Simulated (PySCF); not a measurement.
The aim was a calculation of C₂H₆Mg, charge -1, doublet, at a GFN2-xTB geometry (such geometries of metal compounds can be far from the true shape) (a state made from the parent by changing its charge; the spin is typed, not shown lowest) (in this run its highest filled SCF level lies above zero, so its values depend strongly on the basis, on diffuse functions most of all) with SVWN5/STO-3G (PySCF).

The PySCF input:
```python
from pyscf import gto, scf, dft

mol = gto.Mole()
mol.atom = '''
Mg    0.00908037    0.00925639    0.01294791
C     1.74983068    0.27008592   -1.43459595
H     2.50975584   -0.53302003   -1.37360574
H     2,32099919    1.20740967   -1.28842028
H     1.44807111    0.28951405   -2.49986139
C    -1.75988467   -0.28033481    1.42025972
H    -2.34258660   -1.20136949    1.22435071
H    -2.50595139    0.53689823    1.37903060
H    -1.47892863   -0.34901579    2.48914849
'''
mol.basis = 'sto-3g'
mol.charge = -1
mol.spin = 1
mol.verbose = 3
mol.build()

mf = dft.UKS(mol)
mf.xc = 'lda,vwn'
mf.kernel()
mf.analyze()
```

The log (banner, timings and long lists left out):

```
MO #10  energy= -0.128985794461316 | -0.128515638609364 occ= 1 | 1
MO #11  energy= -0.128744526291063 | -0.128274092719337 occ= 1 | 1
MO #12  energy= -0.0749615903580462 | -0.0635810035295249 occ= 1 | 1
MO #13  energy= 0.0151686158880041 | 0.0200086658554652 occ= 1 | 1
MO #14  energy= 0.0709316525989513 | 0.0878763115929161 occ= 1 | 1
MO #15  energy= 0.158174781617792  | 0.224355302502501  occ= 1 | 1
MO #16  energy= 0.258755286704872  | 0.298718168416978  occ= 1 | 0
MO #17  energy= 0.297177391449664  | 0.312185717028326  occ= 0 | 0
MO #18  energy= 0.396786797997836  | 0.400478259386483  occ= 0 | 0
MO #19  energy= 0.40367536491179   | 0.410040132118356  occ= 0 | 0
MO #20  energy= 0.573743232848595  | 0.574780541720379  occ= 0 | 0
MO #21  energy= 0.574343587568802  | 0.575355039737675  occ= 0 | 0
MO #22  energy= 0.608797752732153  | 0.609801032911852  occ= 0 | 0
MO #23  energy= 0.636074152097037  | 0.652334811979818  occ= 0 | 0
MO #24  energy= 0.637060114839923  | 0.655905947289587  occ= 0 | 0

To work with the spin densities directly, `use mulliken_meta_spin()` only printing them here.

 ** Mulliken spin pop alpha/beta on meta-lowdin orthogonal AOs **
 ** Mulliken Spin Density (per atom)  **
spin density of  0 Mg =     -0.07835
spin density of  1 C =      0.14352
spin density of  2 H =     -0.02042
spin density of  3 H =      1.00000
spin density of  4 H =     -0.02044
spin density of  5 C =     -0.02122
spin density of  6 H =     -0.00094
spin density of  7 H =     -0.00108
spin density of  8 H =     -0.00106
 ** Mulliken pop alpha/beta on meta-lowdin orthogonal AOs **
 ** Mulliken atomic charges   ( Nelec_alpha | Nelec_beta ) **
charge of  0Mg =      0.83072  (     5.54546      5.62382 )
charge of  1C =     -1.16405  (     3.65378      3.51027 )
charge of  2H =     -0.04459  (     0.51208      0.53250 )
charge of  3H =      0.00000  (     1.00000      0.00000 )
charge of  4H =     -0.04440  (     0.51198      0.53242 )
charge of  5C =     -0.56394  (     3.27136      3.29258 )
charge of  6H =     -0.00406  (     0.50156      0.50250 )
charge of  7H =     -0.00472  (     0.50182      0.50290 )
charge of  8H =     -0.00496  (     0.50195      0.50301 )

WARN: System has nonzero charge -1; the dipole moment is origin-dependent.
Location of origin: [0. 0. 0.]

Dipole moment(X, Y, Z, Debye): -6.65771, -1.66490,  5.05639
```

Task: Why isn't this the intended calculation, and what should change?

Result: A coordinate of atom 4 has a decimal comma. The run doesn't converge: `SCF not converged.`. Mend: use a decimal point.
```diff
 mol.atom = '''
-Mg    0.00908037    0.00925639    0.01294791
-C     1.74983068    0.27008592   -1.43459595
-H     2.50975584   -0.53302003   -1.37360574
-H     2,32099919    1.20740967   -1.28842028
-H     1.44807111    0.28951405   -2.49986139
-C    -1.75988467   -0.28033481    1.42025972
-H    -2.34258660   -1.20136949    1.22435071
-H    -2.50595139    0.53689823    1.37903060
-H    -1.47892863   -0.34901579    2.48914849
+    Mg    0.009080    0.009256    0.012948
+    C     1.749831    0.270086   -1.434596
+    H     2.509756   -0.533020   -1.373606
+    H     2.320999    1.207410   -1.288420
+    H     1.448071    0.289514   -2.499861
+    C    -1.759885   -0.280335    1.420260
+    H    -2.342587   -1.201369    1.224351
+    H    -2.505951    0.536898    1.379031
+    H    -1.478929   -0.349016    2.489148
 '''
```
The mended run converges to -274.35802 Eh.
